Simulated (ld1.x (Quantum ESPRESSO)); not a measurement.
Scattering properties, PAW potential for Cf (Z = 98)

```
Element                 : californium
Generator               : ld1.x (Quantum ESPRESSO) 7.5
Type                    : PAW
Functional              : LDA (PZ)
Relativity              : fully relativistic
Frozen core             : [Xe] 4f14 5d10
Valence charge          : 20
Reference configuration : 5f10 6s2 6p6 6d0 7s1 7p1
Partial waves           : 6s (bound): rcut 1.90, rcutus 2.55 bohr; 7s (bound): rcut 1.90, rcutus 2.55 bohr; 6p (bound): rcut 2.45, rcutus 2.70 bohr; 7p (bound): rcut 2.45, rcutus 2.70 bohr; 6d (bound, empty): rcut 2.20, rcutus 2.95 bohr; 6d channel at 0.5 Ry: rcut 2.20, rcutus 2.95 bohr; 5f (bound): rcut 1.15, rcutus 1.55 bohr; 5f channel at 0.3 Ry: rcut 1.15, rcutus 1.55 bohr
Local potential         : all-electron potential smoothed inside 1.95 bohr (lloc = -2)
Core correction         : Bessel-smoothed model core inside 1.40 bohr
Augmentation charge     : BESSEL, radius 1.15 bohr
```

Open shells are filled in proportion to 2j + 1 (rel_dist='average').

The phase is arctan(r·u′/u) with u = r·R(r), unwrapped; energies in Ry, scanned from -6 to 5 Ry. A pole is an energy at which the radial function vanishes at the test radius. The pseudo phase is shifted by a multiple of π to meet the all-electron one at the reference energy, and phase errors are pseudo minus all-electron; the curves can meet again beyond the range given. Levels narrower than the energy grid can be missing from the lists of poles.

```csv
channel,radius (bohr),reference energy (Ry),"poles, all-electron","poles, pseudo",unbroken range about the reference energy with phases within 0.05 rad,phase error 1 Ry above the reference energy (rad)
s,3.19,-0.39,"-4.25, 1.43","-4.25, 1.38",below 2.7,-0.003
p1/2,3.19,-0.17,"-2.62, 2.40","-2.61, -0.30, 1.39",-0.3 to 0.0,-0.235
p3/2,3.19,-0.11,"-1.56, 3.34","-1.56, 3.62",below 4.8,+0.020
d3/2,3.19,-0.19,0.51,0.51,below 2.3,-0.000
d5/2,3.19,-0.15,0.65,"0.65, 4.93",below 2.4,-0.000
f5/2,3.19,-0.50,"-0.46, 3.25","-0.46, 3.25",the whole range,+0.000
f7/2,3.19,-0.38,"-0.33, 3.31","-0.33, 3.31",the whole range,+0.000
```

The ghost test of this file was not conclusive.

Phases in the f7/2 channel:

```tsv
E (Ry)	all-electron	pseudo
-6.00	1.447	1.447
-5.74	1.445	1.445
-5.48	1.442	1.442
-5.22	1.439	1.439
-4.96	1.436	1.436
-4.70	1.433	1.433
-4.44	1.429	1.429
-4.18	1.425	1.425
-3.92	1.421	1.421
-3.66	1.416	1.416
-3.40	1.411	1.411
-3.14	1.405	1.405
-2.88	1.399	1.399
-2.62	1.392	1.392
-2.36	1.384	1.384
-2.10	1.375	1.375
-1.84	1.363	1.363
-1.58	1.350	1.350
-1.32	1.333	1.333
-1.06	1.310	1.310
-0.80	1.272	1.272
-0.54	1.148	1.148
-0.28	-1.694	-1.694
-0.02	-1.844	-1.844
0.24	-1.916	-1.916
0.50	-2.000	-2.000
0.76	-2.129	-2.129
1.02	-2.369	-2.369
1.28	-2.881	-2.881
1.54	-3.659	-3.659
1.80	-4.155	-4.154
2.06	-4.386	-4.386
2.32	-4.511	-4.510
2.58	-4.588	-4.588
2.84	-4.642	-4.642
3.10	-4.684	-4.683
3.36	-4.719	-4.718
3.62	-4.750	-4.749
3.88	-4.780	-4.779
4.14	-4.812	-4.811
4.40	-4.848	-4.846
4.66	-4.893	-4.889
4.92	-4.955	-4.948
```

Time and hardware: the run behind this took 6 s on one thread (processor not recorded).
